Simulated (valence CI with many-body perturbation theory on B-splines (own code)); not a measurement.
**Forbidden lines of No²⁹⁺**

Computed by configuration interaction combined with many-body perturbation theory (CI+MBPT): five valence electrons over a frozen Dirac-Fock core [Xe] 4f14, radial functions for each j: 7 s, 7 p, 8 d, 6 f, 4 g, 1 h, with the one-electron correlation potential Σ1, the two-electron term Σ2, the three-electron term Σ3, Breit, model QED; selected CI, second order for the rest, scaled by the run's own slope (own B-spline code, finite nucleus).

No measured spectrum was set against this ion. As an estimate, large intervals hold to a few tenths of a per cent, small ones and those within an open d or f shell to about a per cent. Among the levels kept, up to 270 cm⁻¹ of a level comes from second order outside the variational space, and about a tenth of that is noise between levels of different J, which matters for small intervals. Excitations out of the core, of the other parity, are not computed and may begin above about 103 eV (a cautious bound); beyond it only levels of the ground parity were kept, without lifetimes.

Lines 51 to 100 of 120 in falling wavelength, among levels below 830990 cm⁻¹, chosen from the decays that carry over 1 % of a level's rate. Wavelengths and rates use the calculated energies. Electric multipoles are in the length gauge, E1 and E2 with the static RPA response of the core. Weak lines are less certain than strong ones. Lines between different terms over intervals too small for the method are left out, as are lines whose strength nearly cancels.

Levels are named by their leading jj configuration (3d3/2^4 stands for four electrons in 3d with j = 3/2), which in mixed levels can hold well under half, so a name can repeat and another be missing. Letters in brackets count levels of one name in rising energy.

```csv
λ vac (nm),Upper,Lower,Type,A (s⁻¹),Branch %
59.16,(5d3/2 5d5/2^4) J=7/2 [a],(5d3/2^2 5d5/2^3) J=5/2 [b],M1,3.27e+04,16.1
58.89,(5d3/2 5d5/2^4) J=9/2,(5d3/2^2 5d5/2^3) J=7/2 [b],M1,1.91e+04,13.2
58.88,(5d3/2 5d5/2^4) J=5/2 [a],(5d3/2^2 5d5/2^3) J=7/2 [a],M1,4.70e+04,15.9
58.78,(5d3/2^3 5d5/2^2) J=3/2 [a],(5d3/2^4 5d5/2) J=5/2,M1,9.66e+04,100.0
58.77,(5d3/2^2 5d5/2^3) J=13/2,(5d3/2^3 5d5/2^2) J=11/2,M1,1.47e+04,99.2
58.49,(5d3/2^2 5d5/2^3) J=3/2 [b],(5d3/2^3 5d5/2^2) J=1/2,M1,7.32e+03,14.3
57.70,(5d3/2 5d5/2^4) J=9/2,(5d3/2^2 5d5/2^3) J=9/2 [b],M1,5.86e+04,40.6
57.48,(5d3/2 5d5/2^4) J=3/2 [a],(5d3/2^2 5d5/2^3) J=5/2 [b],M1,2.85e+04,11.3
57.28,(5d3/2^2 5d5/2^3) J=3/2 [a],(5d3/2^3 5d5/2^2) J=3/2 [a],M1,8.76e+04,47.0
57.22,(5d3/2^2 5d5/2^3) J=7/2 [b],(5d3/2^3 5d5/2^2) J=5/2 [b],M1,1.90e+03,5.1
57.02,(5d3/2 5d5/2^4) J=5/2 [b],(5d3/2^2 5d5/2^3) J=3/2 [b],M1,3.52e+04,21.9
56.98,(5d3/2 5d5/2^4) J=3/2 [a],(5d3/2^2 5d5/2^3) J=3/2 [a],M1,1.01e+05,40.0
56.78,(5d3/2^2 5d5/2^3) J=5/2 [b],(5d3/2^3 5d5/2^2) J=3/2 [a],M1,1.47e+04,14.2
56.45,(5d3/2^2 5d5/2^3) J=5/2 [c],(5d3/2^3 5d5/2^2) J=5/2 [b],M1,3.28e+03,2.6
56.13,(5d3/2^2 5d5/2^3) J=9/2 [b],(5d3/2^3 5d5/2^2) J=9/2,M1,6.92e+04,56.5
56.11,(5d3/2^2 5d5/2^3) J=3/2 [b],(5d3/2^3 5d5/2^2) J=5/2 [b],M1,2.54e+04,49.5
56.02,(5d3/2 5d5/2^4) J=11/2,(5d3/2^2 5d5/2^3) J=13/2,M1,2.20e+04,13.7
55.76,(5d3/2^2 5d5/2^3) J=5/2 [b],(5d3/2^3 5d5/2^2) J=7/2 [a],M1,3.37e+04,32.6
55.21,(5d3/2 5d5/2^4) J=3/2 [a],(5d3/2^2 5d5/2^3) J=1/2 [a],M1,7.38e+04,29.3
55.04,(5d3/2^2 5d5/2^3) J=7/2 [b],(5d3/2^3 5d5/2^2) J=9/2,M1,2.04e+04,54.8
54.84,(5d3/2^3 5d5/2^2) J=9/2,(5d3/2^4 5d5/2) J=5/2,E2,9.36e+01,70.5
54.71,(5d3/2 5d5/2^4) J=7/2 [a],(5d3/2^2 5d5/2^3) J=9/2 [a],M1,6.63e+04,32.7
54.53,(5d3/2^2 5d5/2^3) J=1/2 [b],(5d3/2^3 5d5/2^2) J=1/2,M1,4.32e+04,45.6
54.36,(5d3/2^2 5d5/2^3) J=7/2 [c],(5d3/2^3 5d5/2^2) J=7/2 [b],M1,2.63e+04,39.7
54.33,(5d3/2^2 5d5/2^3) J=7/2 [a],(5d3/2^3 5d5/2^2) J=5/2 [a],M1,2.64e+04,24.5
53.42,(5d3/2^2 5d5/2^3) J=9/2 [b],(5d3/2^3 5d5/2^2) J=11/2,M1,2.25e+04,18.3
52.95,(5d3/2 5d5/2^4) J=5/2 [a],(5d3/2^2 5d5/2^3) J=5/2 [a],M1,2.24e+05,75.7
52.83,(5d3/2^3 5d5/2^2) J=5/2 [b],(5d3/2^4 5d5/2) J=5/2,M1,1.42e+03,53.1
52.83,(5d3/2^3 5d5/2^2) J=5/2 [b],(5d3/2^4 5d5/2) J=5/2,E2,4.46e+02,16.7
52.76,(5d3/2 5d5/2^4) J=11/2,(5d3/2^2 5d5/2^3) J=9/2 [a],M1,2.89e+04,18.1
52.70,(5d3/2 5d5/2^4) J=7/2 [a],(5d3/2^2 5d5/2^3) J=7/2 [a],M1,5.75e+04,28.3
52.03,(5d3/2 5d5/2^4) J=11/2,(5d3/2^2 5d5/2^3) J=11/2,M1,9.26e+04,57.7
51.82,(5d3/2^2 5d5/2^3) J=3/2 [c],(5d3/2^3 5d5/2^2) J=3/2 [b],M1,1.66e+04,42.0
51.74,(5d3/2^2 5d5/2^3) J=7/2 [c],(5d3/2^3 5d5/2^2) J=5/2 [b],M1,1.22e+04,18.4
51.65,(5d3/2^2 5d5/2^3) J=9/2 [b],(5d3/2^3 5d5/2^2) J=7/2 [a],M1,1.96e+04,16.0
50.94,(5d3/2^2 5d5/2^3) J=5/2 [c],(5d3/2^3 5d5/2^2) J=3/2 [a],M1,1.93e+04,15.1
50.88,(5d3/2^3 5d5/2^2) J=1/2,(5d3/2^4 5d5/2) J=5/2,E2,2.67e+02,41.7
50.85,(5d3/2 5d5/2^4) J=5/2 [b],(5d3/2^2 5d5/2^3) J=5/2 [b],M1,4.63e+04,28.8
50.73,(5d3/2^2 5d5/2^3) J=7/2 [b],(5d3/2^3 5d5/2^2) J=7/2 [a],M1,1.33e+03,3.6
50.66,(5d3/2^2 5d5/2^3) J=3/2 [b],(5d3/2^3 5d5/2^2) J=3/2 [a],M1,1.46e+04,28.5
50.46,(5d3/2 5d5/2^4) J=5/2 [b],(5d3/2^2 5d5/2^3) J=3/2 [a],M1,1.38e+04,8.6
50.35,(5d3/2^3 5d5/2^2) J=7/2 [b],(5d3/2^4 5d5/2) J=5/2,M1,1.79e+03,96.0
50.12,(5d3/2^2 5d5/2^3) J=5/2 [c],(5d3/2^3 5d5/2^2) J=7/2 [a],M1,4.40e+04,34.3
49.95,(5d3/2^2 5d5/2^3) J=7/2 [c],(5d3/2^3 5d5/2^2) J=9/2,M1,2.59e+04,39.1
49.67,(5d3/2 5d5/2^4) J=9/2,(5d3/2^2 5d5/2^3) J=9/2 [a],M1,2.10e+03,1.5
49.61,(5d3/2^2 5d5/2^3) J=9/2 [c],(5d3/2^3 5d5/2^2) J=7/2 [b],M1,2.74e+04,74.8
49.30,(5d3/2^2 5d5/2^3) J=5/2 [d],(5d3/2^3 5d5/2^2) J=3/2 [b],M1,2.66e+04,39.6
49.20,(5d3/2^2 5d5/2^3) J=3/2 [a],(5d3/2^3 5d5/2^2) J=5/2 [a],M1,5.31e+04,28.5
49.01,(5d3/2 5d5/2^4) J=9/2,(5d3/2^2 5d5/2^3) J=11/2,M1,1.97e+04,13.7
48.00,(5d3/2 5d5/2^4) J=9/2,(5d3/2^2 5d5/2^3) J=7/2 [a],M1,2.90e+04,20.1
```

Cost: the calculation behind this took 16 min (wall time) on one thread of Intel Xeon at 2.3 GHz. The host was shared with other jobs, which can slow a run.
